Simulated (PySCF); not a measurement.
Cost against size for one kind of job: PySCF, GIAO PBE0/pcSseg-1 NMR shielding, non-relativistic, gas phase; work: shieldings, ring-centre shieldings, charges and field gradients. Hardware: one thread of an Arm Neoverse N1, on a shared host. The host was shared with other jobs, so the times are rough. Peak memory is the resident size of the whole Python process, interpreter and libraries included.

| species (SMILES) | atoms | electrons | basis functions | SCF cycles | wall time | peak memory |
| --- | --- | --- | --- | --- | --- | --- |
| C=CO[C@@H]1COCC[SiH2]1 | 21 | 78 | 220 | 14 | ? | ? |
| CCO[C@@H]1C[C@]1([SiH3])C=O | 21 | 78 | 220 | 14 | 87 s | 0.90 GiB |
| C[Si@@H]1C[Si@H](C[SiH3])[C@H]1F | 21 | 88 | 222 | 12 | 70 s | 1.1 GiB |
| C[C@@]1(BPBBr)C=CC1 | 19 | 100 | 234 | 12 | 2.0 min | 1.0 GiB |
| BC1=C[C@@H]2CSC[C@H]1[C@@H]2B | 22 | 80 | 237 | 14 | 2.1 min | 1.1 GiB |
| B[C@@H]1C[C@H]1[C@@H]1CC[Se]C1 | 22 | 94 | 242 | 12 | 2.2 min | 1.0 GiB |
| C=C[C@H](BC1CC1)[Se]C | 22 | 94 | 242 | 12 | ? | ? |

Task: Estimate the withheld figures.

Result: `C=CO[C@@H]1COCC[SiH2]1`: 87 s, 1.1 GiB; `C=C[C@H](BC1CC1)[Se]C`: 1.8 min, 1.2 GiB.
